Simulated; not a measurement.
`C[Si](F)(F)Cl` + `S[SiH2]Cl` → `F[Si](F)(Cl)S[SiH2]Cl` + CH₄  (ligand exchange at the Si–C bond)

Program: an electronic-structure code. Geometries: PBE0-D4/def2-TZVP. ΔE: electronic, gas phase. CCSD(T)/CBS adds triple-zeta CCSD(T) − MP2 to the extrapolated MP2 energy (def2 sets, frozen cores). This one scheme is used for every species. DFT in def2-TZVPP. B3LYP here is the variant with VWN-RPA as its local correlation; programs differ in this. One conformer a species, not always the lowest.

CCSD(T)/CBS gives -0.49 eV.

(1) Another level gave -0.49 eV. Which?
A. B3LYP/def2-TZVPP
B. ωB97M-V/def2-TZVPP
C. B2PLYP/def2-TZVPP
D. B3LYP-D4/def2-TZVPP

Largest T1 diagnostic among the species: 0.011.

## Answers

(1) B. ωB97M-V -0.49, B3LYP -0.38, B2PLYP -0.44, B3LYP-D4 -0.54 eV.

In def2-TZVPP, CCSD(T) changes the Hartree–Fock value by −0.10 eV (the triples alone add −0.04 eV) and MP2 changes it by −0.17 eV. The D4 term adds −0.16 eV with B3LYP and −0.09 eV with PBE0; it sums over pairs of atoms, weighted by their polarisabilities, and B3LYP, whose exchange is more repulsive, gets the larger term.

CCSD(T)/CBS has its own doubt, a few kJ/mol and more with outer-core shells, so smaller differences from it don't rank the levels.

Wall-clock times of runs on species here: PBE0-D4/def2-TZVP vibrational analysis (3 runs), 1.7 to 60 s each. They ran on 2 to 4 threads of Intel Xeon Platinum 8488C (where recorded). Some shared hosts; development build.
